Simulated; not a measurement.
Hs II, configuration [Rn] 5f14 6d(up 3.5, down 1.5) 7s2 (fractional occupations, a model configuration). Method: scalar-relativistic Kohn-Sham, PBE, spin-polarised, spherical densities, point nucleus; computed with a radial shooting solver on a logarithmic mesh with Libxc functionals.

Unscreened Slater integrals over Kohn-Sham orbitals (cm^-1). They are taken over the spin-up orbitals.

F0(6d,6d): 102050
F2(6d,6d): 53802
F4(6d,6d): 35747
F0(6d,7s): 85539
G2(6d,7s): 31940
F0(6d,5f): 128770
F2(6d,5f): 37135
F4(6d,5f): 18327
G1(6d,5f): 13784
G3(6d,5f): 11857
G5(6d,5f): 9403.8
F0(7s,7s): 76868
F0(7s,5f): 97920
G3(7s,5f): 4409.3
F0(5f,5f): 247430
F2(5f,5f): 125320
F4(5f,5f): 83124
F6(5f,5f): 61588

Derived for the open shells (J is the average intra-shell exchange parameter used in DFT+U). 6d: Racah B = F2/49 - 5 F4/441 = 692.7 cm^-1, C = 35 F4/441 = 2837 cm^-1, C/B = 4.10, F4/F2 = 0.664, J = (F2 + F4)/14 = 6396 cm^-1.

Timing: the calculation behind this needed 0.44 s of wall time on one thread (processor not recorded).
